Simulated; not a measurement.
The gradient vanishes at this geometry of C2H8Si3 (point group C1).

```xyz
13

Si     0.6249    -0.1793    -0.8469
Si    -1.3252    -1.0101    -0.0678
C     -0.7690     0.8880    -0.2421
Si    -1.1760     1.2814     1.5280
C      2.1872    -0.3056     0.1570
H      0.8238    -0.1618    -2.3159
H     -1.4124    -1.4254     1.3603
H     -2.5430    -1.3382    -0.8425
H     -1.3811     1.3509    -1.0180
H     -2.5484     1.8753     1.1987
H      2.7357    -1.2176    -0.0850
H      2.8325     0.5528    -0.0482
H      1.9510    -0.3104     1.2226
```
Charge 0, spin multiplicity 1.

### Question
Is this stationary point a minimum or a saddle point for PBE0/def2-TZVP, restricted? Give the evidence from the Hessian.

### Answer
Minimum. Modes (cm⁻¹): 92, 132, 140, 159, 248, 348, 417, 427, 450, 482, 576, 594 (the lowest ones). Another start of this set ends 26.2 kcal/mol lower at this level (C[Si]1=[SiH][SiH2]C1; Cs).
